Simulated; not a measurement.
Program: an electronic-structure code.

The input (input.yaml):

```yaml
crystal:
  periodic: [false, false, false]
  atoms:
    - { symbol: "N", position_ang: [-0.394936, 0.364243, -1.413468] }
    - { symbol: Si, position_ang: [0.076443, -0.328881, 0.058033] }
    - { symbol: O, position_ang: [1.535439, -1.031953, -0.158481] }
    - { symbol: F, position_ang: [-1.089843, -1.375954, 0.395187] }
    - { symbol: Se, position_ang: [0.325524, 1.009495, 1.892913] }
    - { symbol: H, position_ang: [-1.366907, 0.372778, -1.681728] }
    - { symbol: H, position_ang: [0.121706, 1.121898, -1.832551] }
    - { symbol: H, position_ang: [2.01381, -1.299508, 0.632568] }
    - { symbol: H, position_ang: [-1.132834, 1.121583, 2.090327] }
basis:
  gaussian: { orbitals: def2-mTZVP }
hamiltonian:
  xc: pbe0
neb:
  order_check: false
  images: 7
  f_tol: 0.05
  max_iterations: 3
  final_atoms:
    - { symbol: "N", position_ang: [-0.394936, 0.364243, -1.413468] }
    - { symbol: Si, position_ang: [0.076443, -0.328881, 0.058033] }
    - { symbol: O, position_ang: [1.535439, -1.031953, -0.158481] }
    - { symbol: F, position_ang: [-1.089843, -1.375954, 0.395187] }
    - { symbol: Se, position_ang: [0.325524, 1.009495, 1.892913] }
    - { symbol: H, position_ang: [-1.366907, 0.372778, -1.681728] }
    - { symbol: H, position_ang: [0.121706, 1.121898, -1.832551] }
    - { symbol: H, position_ang: [2.01381, -1.299508, 0.632568] }
    - { symbol: H, position_ang: [-1.132834, 1.121583, 2.090327] }
  initial_path: idpp
```

Launched with:

```bash
$ dft run input.yaml --threads 2 --pin off --max-ram 3072MiB --backend cpu --events-out ev --progress --plain --runs-dir out
```

Question: What does the program answer?

Answer: The input was rejected before any iteration.

```
Error: invalid value for `neb.final_atoms`: is identical to crystal.atoms — the two endpoints must differ for a path to exist
```

Run time: the PBE0/def2-mTZVP path search behind this (9 atoms in its input) lasted 0.04 s of wall time on 2 threads of AMD EPYC 7R43 (Zen 3). The host was shared, and the program was a development build.
